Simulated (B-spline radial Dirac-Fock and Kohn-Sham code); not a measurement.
## Subshell cross sections of At³⁺, photon energy 10100 eV

System: At³⁺, [Xe] 4f14 5d10 6s2 6p2.

Input file task.json (cfg lists n, l and occupation; rrms is the nuclear radius in fm):

```json
{"items": [{
  "Z": 85,
  "q": 3,
  "cfg": [[1, 0, 2], [2, 0, 2], [2, 1, 6], [3, 0, 2], [3, 1, 6], [3, 2, 10], [4, 0, 2], [4, 1, 6], [4, 2, 10], [4, 3, 14], [5, 0, 2], [5, 1, 6], [5, 2, 10], [6, 0, 2], [6, 1, 2]],
  "A": 210,
  "rrms": 5.5391,
  "do": ["binding", "quiet", "photo"],
  "hv": [28.1, 33.8, 38.9, 42.0, 48.8, 70.5, 120.0, 165.0, 202.0, 431.0, 1150.0, 1220.0, 2030.0, 3860.0, 5910.0, 7370.0, 8830.0, 8890.0, 9430.0, 10100.0, 14700.0, 20900.0, 135000.0, 147000.0]
}]}
```

Launch: `python xray_run.py task.json out`

These are calculated numbers from an atomic code on a B-spline grid; the model is a relativistic central-field model (Hartree-Slater potential of the initial state, Latter tail, multipole expansion of the photon field, Dirac-Fock thresholds). The asymmetry parameter β is from the dipole term alone. Kinetic energies are from the vacuum level. Open shells are spread statistically over j, without multiplet splitting.

| subshell | electrons | binding (eV) | kinetic (eV) | σ (kb) | β |
| --- | --- | --- | --- | --- | --- |
| 3s | 2 | 4359.7 | 5740.3 | 4.66 | 1.89 |
| 3p1/2 | 2 | 4041.1 | 6058.9 | 6.37 | 1.59 |
| 3p3/2 | 4 | 3456.0 | 6644.0 | ? | ? |
| 3d3/2 | 4 | 2943.3 | 7156.7 | 6.84 | 1.29 |
| 3d5/2 | 6 | 2822.2 | 7277.8 | 8.80 | 1.17 |
| 4s | 2 | 1085.5 | 9014.5 | 1.34 | 1.90 |
| 4p1/2 | 2 | 945.3 | 9154.7 | 1.60 | 1.63 |
| 4p3/2 | 4 | 798.1 | 9301.9 | 2.70 | 1.75 |
| 4d3/2 | 4 | 571.1 | 9528.9 | 1.45 | 1.31 |
| 4d5/2 | 6 | 543.7 | 9556.3 | 1.86 | 1.15 |
| 4f5/2 | 6 | 245.6 | 9854.4 | 0.186 | 0.76 |
| 4f7/2 | 8 | 239.3 | 9860.7 | 0.225 | 0.73 |
| 5s | 2 | 238.4 | 9861.6 | 0.315 | 1.90 |
| 5p1/2 | 2 | 186.4 | 9913.6 | 0.338 | 1.63 |
| 5p3/2 | 4 | 156.7 | 9943.3 | 0.551 | 1.76 |
| 5d3/2 | 4 | 79.76 | 10020.2 | 0.220 | 1.30 |
| 5d5/2 | 6 | 75.82 | 10024.2 | 0.278 | 1.14 |
| 6s | 2 | 51.31 | 10048.7 | 0.0564 | 1.90 |
| 6p1/2 | 0.67 | 39.49 | 10060.5 | 0.0169 | 1.64 |
| 6p3/2 | 1.33 | 35.26 | 10064.7 | 0.0267 | 1.76 |

Q: What are σ and β for 3p3/2?

A: σ = 11.2 kb, the largest of all subshells and 23 % of the total, and β = 1.70.

Run: 5.8 s of CPU time on 1 thread of Neoverse-V1 (shared host), peak memory 0.49 GiB.
